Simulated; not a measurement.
All-electron atom: Cn I in [Rn] 5f12 6d10 7s2 7p2 (a chosen configuration; the ground configuration is not known).

Calculated with a radial shooting solver on a logarithmic mesh with Libxc functionals: scalar-relativistic Kohn-Sham, PBE, spin-polarised, spherical densities, finite nucleus; open shells are filled with parallel spins first (spin-orbit coupling, left out, can overturn this in heavy ions); Fermi nuclear charge, rms radius 6.07 fm (estimated from 0.836 A^(1/3) + 0.57 fm).

Energy parts (hartree):
part                        energy
total                  -46903.1229
kinetic                 62067.2335
electron-nucleus      -124910.5595
Hartree                 16621.2970
exchange-correlation     -681.0940

Orbitals (lengths in bohr, moments of r in powers of bohr; <r^-3> diverges for s and p1/2):
| orbital | occ. | eigenvalue (hartree) | <r> | <r^-3> |
|---|---|---|---|---|
| 1s up | 1 | -7062.236 | 0.009809 | - |
| 1s down | 1 | -7062.236 | 0.009809 | - |
| 2s up | 1 | -1438.249 | 0.04119 | - |
| 2s down | 1 | -1438.248 | 0.04119 | - |
| 2p up | 3 | -1080.993 | 0.04156 | 116100 |
| 2p down | 3 | -1080.991 | 0.04156 | 116100 |
| 3s up | 1 | -386.0130 | 0.1076 | - |
| 3s down | 1 | -385.9926 | 0.1076 | - |
| 3p up | 3 | -290.7068 | 0.1173 | 30560 |
| 3p down | 3 | -290.6835 | 0.1173 | 30560 |
| 3d up | 5 | -232.7728 | 0.1083 | 2681 |
| 3d down | 5 | -232.7538 | 0.1083 | 2681 |
| 4s up | 1 | -110.7486 | 0.2294 | - |
| 4s down | 1 | -110.7348 | 0.2295 | - |
| 4p up | 3 | -79.90299 | 0.2577 | 8875 |
| 4p down | 3 | -79.89210 | 0.2577 | 8875 |
| 4d up | 5 | -57.86219 | 0.2662 | 734.4 |
| 4d down | 5 | -57.84971 | 0.2661 | 734.4 |
| 4f up | 7 | -37.41352 | 0.2526 | 172.4 |
| 4f down | 7 | -37.39363 | 0.2526 | 172.4 |
| 5s up | 1 | -29.26720 | 0.4526 | - |
| 5s down | 1 | -29.21371 | 0.4523 | - |
| 5p up | 3 | -18.98197 | 0.5230 | 2548 |
| 5p down | 3 | -18.91641 | 0.5228 | 2552 |
| 5d up | 5 | -10.92289 | 0.5879 | 187.7 |
| 5d down | 5 | -10.85378 | 0.5879 | 187.8 |
| 5f up | 7 | -3.51502 | 0.6920 | 32.93 |
| 5f down | 5 | -3.44940 | 0.6933 | 32.86 |
| 6s up | 1 | -5.65170 | 0.9109 | - |
| 6s down | 1 | -5.60609 | 0.9129 | - |
| 6p up | 3 | -2.77085 | 1.129 | 546.0 |
| 6p down | 3 | -2.74450 | 1.132 | 540.5 |
| 6d up | 5 | -0.63978 | 1.570 | 24.99 |
| 6d down | 5 | -0.62219 | 1.562 | 25.05 |
| 7s up | 1 | -0.55017 | 2.242 | - |
| 7s down | 1 | -0.51964 | 2.219 | - |
| 7p up | 2 | -0.13332 | 3.589 | 37.92 |
| 7p down | 0 | -0.08998 | 3.582 | 39.01 |

The highest occupied level is 7p up at -3.628 eV. Summed over all electrons, <r^2> = 95.17 bohr^2, which gives a Langevin (diamagnetic) susceptibility term of -75.4 x 10^-6 cm^3/mol. The density falls to 0.001 e/bohr^3 at r = 4.86 bohr. The spin density at the nucleus is -89.1 e/bohr^3 (1s -2.0, 2s -5.9, 3s -46.7, 4s 44.4, 5s -104.9, 6s 108.8, 7s -82.7).

Cost: the calculation behind this took 0.37 s (wall time) on one thread (processor not recorded).
